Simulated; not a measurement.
`FC(F)(F)[SiH2]Cl` + `N[Si](F)(F)Cl` → `F[Si](F)(Cl)N[SiH2]Cl` + trifluoromethane  (ligand exchange at the Si–C bond)

Calculated with an electronic-structure code (gas phase, PBE0-D4/def2-TZVP geometries, no zero-point term in ΔE). CCSD(T)/CBS is the MP2 limit (def2-TZVPP, def2-QZVPP) plus CCSD(T) − MP2 in def2-TZVPP, frozen cores. This one scheme is used for every species. Each species was taken in one conformer, which may not be the lowest.

```csv
species,CCSD(T)/CBS(def2) energy (Eh)
`FC(F)(F)[SiH2]Cl`,-1087.52884
`N[Si](F)(F)Cl`,-1004.58536
`F[Si](F)(Cl)N[SiH2]Cl`,-1754.12485
`FC(F)F`,-338.02896
```

Question: Work out ΔE.

Answer: ΔE = (-1754.12485) + (-338.02896) − (-1087.52884) − (-1004.58536) = -0.03961 Eh = -1.08 eV.

Largest T1 diagnostic among the species: 0.012.

In def2-TZVPP, CCSD(T) changes the Hartree–Fock value by +0.09 eV (the triples alone add +0.01 eV) and MP2 changes it by +0.03 eV. At CCSD(T), def2-SVP lies −0.06 eV from the extrapolated value and def2-TZVPP −0.04 eV.

Wall times of runs on species here: PBE0-D4/def2-TZVP vibrational analysis (3 runs), 11 s to 3.5 min each. They ran on 3 to 4 threads of Arm Neoverse N1 or Arm Neoverse V2 (where recorded), plus one NVIDIA H100 GPU for one of the runs. Some shared hosts and GPUs; development build.
